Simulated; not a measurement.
The numbers below are computed, except where a source is named.
Q: The mean radii <r> (bohr) of the occupied orbitals of an atom or ion are listed with their occupations. Level of theory: scalar-relativistic Kohn-Sham, BLYP, spin-polarised, spherical densities, finite nucleus; Fermi nuclear charge, rms radius of each element as measured or else 0.836 A^(1/3) + 0.57 fm (a radial shooting solver on a logarithmic mesh with Libxc functionals).

| orbital | occ. | <r> |
|---|---|---|
| 1s up | 1 | 0.01260 |
| 1s down | 1 | 0.01260 |
| 2s up | 1 | 0.05284 |
| 2s down | 1 | 0.05284 |
| 2p up | 3 | 0.04999 |
| 2p down | 3 | 0.04999 |
| 3s up | 1 | 0.1365 |
| 3s down | 1 | 0.1365 |
| 3p up | 3 | 0.1419 |
| 3p down | 3 | 0.1419 |
| 3d up | 5 | 0.1295 |
| 3d down | 5 | 0.1295 |
| 4s up | 1 | 0.2939 |
| 4s down | 1 | 0.2939 |
| 4p up | 3 | 0.3188 |
| 4p down | 3 | 0.3188 |
| 4d up | 5 | 0.3298 |
| 4d down | 5 | 0.3298 |
| 4f up | 7 | 0.3215 |
| 4f down | 7 | 0.3213 |
| 5s up | 1 | 0.6015 |
| 5s down | 1 | 0.5999 |
| 5p up | 3 | 0.6794 |
| 5p down | 3 | 0.6773 |
| 5d up | 5 | 0.7862 |
| 5d down | 5 | 0.7842 |
| 6s up | 1 | 1.293 |
| 6s down | 1 | 1.306 |
| 6p up | 3 | 1.581 |
| 6p down | 3 | 1.606 |
| 5f up | 7 | 1.111 |
| 7s up | 1 | 2.933 |

Name the element and its charge. Open shells, if any, are filled with parallel spins first.

A: Z = 97, berkelium, charge +3: Bk3+ in [Rn] 5f7 7s1. The 1s radius gives Z: for a bare nucleus <r> = (2 gamma + 1)/(2Z) with gamma = sqrt(1 - (Z/c)^2), 0.01244 bohr for Z = 97, and screening makes it slightly larger (0.01260 here). The occupations add up to 94, and the charge is Z minus that.

The run behind this took 0.38 s on one thread (processor not recorded).
